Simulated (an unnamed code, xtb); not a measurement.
## CH6GaSi2+: which of two structures lies lower

Structure a is a singlet given by its coordinates and structure b is a singlet given by its coordinates. Both are isolated ions in the gas phase, relaxed with PBE0-D3(BJ)/pcseg-1.

a (Å):

```yaml
atoms:
  - { symbol: C, position_ang: [-1.1634, -0.3587, -0.4550] }
  - { symbol: Ga, position_ang: [-3.7613, -3.6631, -1.2827] }
  - { symbol: Si, position_ang: [-2.9348, -1.0743, -0.5179] }
  - { symbol: Si, position_ang: [-1.7464, 0.6857, -1.8641] }
  - { symbol: H, position_ang: [-0.3625, -1.0602, -0.7071] }
  - { symbol: H, position_ang: [-0.9321, 0.1853, 0.4661] }
  - { symbol: H, position_ang: [-3.7442, -0.1244, 0.3112] }
  - { symbol: H, position_ang: [-3.1900, -0.1617, -1.9426] }
  - { symbol: H, position_ang: [-1.2652, 0.3609, -3.2250] }
  - { symbol: H, position_ang: [-2.2019, 2.0652, -1.5951] }
```

Close contacts (Å): C1–Si3 1.91, C1–Si4 1.85, Ga2–Si3 2.82, Si3–Si4 2.51, C1–H5 1.09, C1–H6 1.09, Si3–H7 1.50, Si3–H8 1.71, Si4–H8 1.68, Si4–H9 1.48, Si4–H10 1.48.

b (Å):

```xyz
10

C     0.5815   -0.1337    1.2731
Ga    2.6216    0.9279    1.5640
Si    0.0880   -1.4930   -2.0573
Si   -0.2610   -0.0143   -0.2665
H    -1.2452   -2.0554   -2.3964
H     1.0406   -2.5217   -1.5634
H     0.6534   -0.6811   -3.1684
H     0.1339    0.4056    2.1203
H     0.9764   -1.1211    1.5482
H    -1.0887    1.2080   -0.4448
```

Close contacts (Å): C1–Ga2 2.32, C1–Si4 1.76, Si3–Si4 2.35, C1–H8 1.10, C1–H9 1.10, Si3–H5 1.49, Si3–H6 1.49, Si3–H7 1.49, Si4–H10 1.49.

Energies in hartree; the thermal terms are from PBE0-D3(BJ)/pcseg-1 harmonic frequencies (ideal gas, rigid rotor, one conformer each, 298.15 K, 1 atm) and include the zero-point energy:

```
                               a            b
E, CCSD(T)/def2-SVP  −2542.343955  −2542.338047
    E, MP2/def2-SVP  −2542.275594  −2542.269710
  E, MP2/def2-TZVPP  −2542.859925  −2542.852692
  zero-point energy      0.061282      0.059254
       H(298 K) − E      0.069175      0.068060
       G(298 K) − E      0.028260      0.024989
```

Correct the CCSD(T) difference for the basis set by the MP2 change, then work out ΔE, ΔE₀, ΔH and ΔG for a → b in kcal/mol (1 Eh = 627.51 kcal/mol) and the equilibrium ratio [b]/[a].

1. Differences b − a: CCSD(T) +0.005908, MP2 in the small set +0.005884, MP2 in the large set +0.007233 Eh.
2. ΔE = +0.005908 + (+0.007233 − (+0.005884)) = +0.007257 Eh = +4.55 kcal/mol.
3. ΔE₀ = ΔE + ΔZPE = +0.007257 + (−0.002028) Eh = +3.28 kcal/mol.
4. ΔH = ΔE + (−0.001115) Eh = +3.85 kcal/mol.
5. ΔG = ΔE + (−0.003271) Eh = +2.50 kcal/mol, so ΔS = (ΔH − ΔG)/T = +19.0 J/(mol K).
6. kT = 0.9442 mEh, so K = [b]/[a] = exp(−ΔG/kT) = exp(−4.22) ≈ 0.015.

Structure a is favoured at this temperature. An error of 1 kcal/mol in ΔG would change K by a factor of 5.4. Mirror images and further conformers aren't counted.

Other levels gave ΔE = +4.8 (PBE0-D3(BJ)/pcseg-1); +2.5 (HF/def2-SVP); +3.7 (MP2/def2-SVP); +3.7 (CCSD(T)/def2-SVP) kcal/mol. The correlated steps freeze 20 core orbitals; the filled d shell of Ga is correlated, in a basis made for valence electrons. Programs: unnamed code.

Run times: 14 timed runs behind this (inputs of 10 atoms) took 0.85 s to 7.9 min of wall time each (median 29 s), on 2 threads of AMD EPYC (Zen 3). The hosts were shared with other jobs. The unnamed code was a development build.
